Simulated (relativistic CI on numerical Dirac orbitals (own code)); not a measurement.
# The 71-electron sequence from Lu to Th¹⁹⁺

Computed by Dirac-Coulomb-Breit CI, KLI orbitals optimised for each configuration, model QED (radiative potential, 1s self-energy scaled to tabulated hydrogen-like ionisation energies), unscaled Slater integrals (own radial code, finite nucleus).

Configuration list (outside the closed core [Kr] 4d10 4f14 5s2): 5p6 5d3, 5p6 5d2 5f, 5p6 5d2 6s, 5p5 5d4, 5p6 5d2 6p, 5p6 5d 6s2, 5p6 5f 6s2, 5p6 6s2 6p, 5p6 5d 5f2, 5p6 5f3, 5p6 5f2 6s, 5p6 5f2 6p. Double excitations out of closed p, d and f shells are left out; levels of such configurations are missing from the list, as are those of other unlisted configurations, and high levels can miss mixing partners.

Energies above each ion's lowest level, in cm⁻¹. Levels are followed by their leading LS label, which can pass from one level to another where the coupling changes.

| Ion | 5p6 5d3 4F_3/2 | 5p6 5d3 4F_5/2 | 5p6 5d3 4F_7/2 | 5p6 5d3 2P_1/2 | 5p6 5d3 2D_5/2 |
| --- | --- | --- | --- | --- | --- |
| Lu | 43031.7 |  |  |  |  |
| Hf⁺ | 17270.0 | 18145.3 | 19502.2 |  | 35055.4 |
| Ta²⁺ | 0.0 | 1875.4 | 3913.2 | 8370.2 | 12273.5 |
| W³⁺ | 0.0 | 2861.7 | 5829.1 | 18865.3 | 23747.9 |
| Re⁴⁺ | 0.0 | 4101.1 | 8066.5 | 24459.6 | 30132.3 |
| Os⁵⁺ | 0.0 | 5561.9 | 10559.4 | 29750.7 | 35963.1 |
| Ir⁶⁺ | 0.0 | 7255.3 | 13303.1 | 35089.7 | 41887.1 |
| Pt⁷⁺ | 0.0 | 9194.6 | 16296.8 | 40672.6 | 48087.0 |
| Au⁸⁺ | 0.0 | 11391.5 | 19540.1 | 46608.7 | 54641.3 |
| Hg⁹⁺ | 0.0 | 13857.0 | 23034.0 | 52966.7 | 61583.6 |
| Tl¹⁰⁺ | 0.0 | 16600.7 | 26780.9 | 59794.7 | 68914.2 |
| Pb¹¹⁺ | 0.0 | 19631.9 | 30785.9 | 67130.0 | 76599.4 |
| Bi¹²⁺ | 0.0 | 22959.9 | 35055.8 | 75004.0 | 84589.6 |
| At¹⁴⁺ | ? | ? | ? | ? | ? |
| Rn¹⁵⁺ | 0.0 | 34817.9 | 49550.9 | 102132.4 | 110794.7 |
| Fr¹⁶⁺ | 0.0 | 39428.1 | 54982.0 | 112429.8 | 120604.3 |
| Ra¹⁷⁺ | 0.0 | 44384.6 | 60734.1 | 123397.0 | 131077.2 |
| Ac¹⁸⁺ | 0.0 | 49698.6 | 66820.1 | 135059.3 | 142259.2 |
| Th¹⁹⁺ | 0.0 | 55382.1 | 73254.6 | 147444.1 | 154188.1 |

Problem. Fill in the row of At¹⁴⁺.

Solution. 5p6 5d3 4F_3/2 0.0, 5p6 5d3 4F_5/2 30543.1, 5p6 5d3 4F_7/2 44427.3, 5p6 5d3 2P_1/2 92478.9, 5p6 5d3 2D_5/2 101585.4 (cm⁻¹).

In the calculation the lowest level changes from 5p6 5d 6s2 2D_3/2 to 5p6 5d3 4F_3/2 at Ta²⁺.

Between Z = 87 and 90 the energy of 5p6 5d3 4F_5/2 follows a local power law Z^10.0. For orientation: electrostatic splittings inside a shell grow about linearly with the screened charge, excitations that change n as its square, and fine structure as its fourth power; written in Z itself the exponents are larger, since the screened charge grows faster in proportion.

The members near neutrality are the least accurate: they can be off by several eV, miss lower levels of configurations outside the list, or start from a wrong lowest level.

Time and hardware: 19 timed runs behind this needed 1.7 to 2.2 s of wall time each (median 1.7 s), on one thread of Arm Neoverse N1. The hosts were shared, so the times are rough.
